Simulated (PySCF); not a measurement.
# Correlation energy of Pb(2+) (lead, charge +2)

[Xe] 4f14 5d10 6s1 6p1, high-spin 3P determinant (an excited configuration). Computed with PySCF 2.14 in x2c-TZVPPall with one added diffuse shell each of s, p, d, f type (12s8p7d4f, 99 functions), with the spin-free X2C one-electron Hamiltonian (Gaussian nucleus). Frozen: [Xe] 4f14 5d10; 2 electrons correlated.

With two correlated electrons CCSD is exact within the correlated space (frozen core and kept virtual orbitals).

| level | correlation energy (mhartree) |
| --- | --- |
| CCSD | -2.86 |

Diagnostics: T1 = 0.0018, D1 = 0.0027, largest double amplitude 0.022.

Task: Is a single reference adequate?

Result: Yes, within this model without spin-orbit coupling: T1 lies below 0.03 and no double amplitude reaches 0.07.
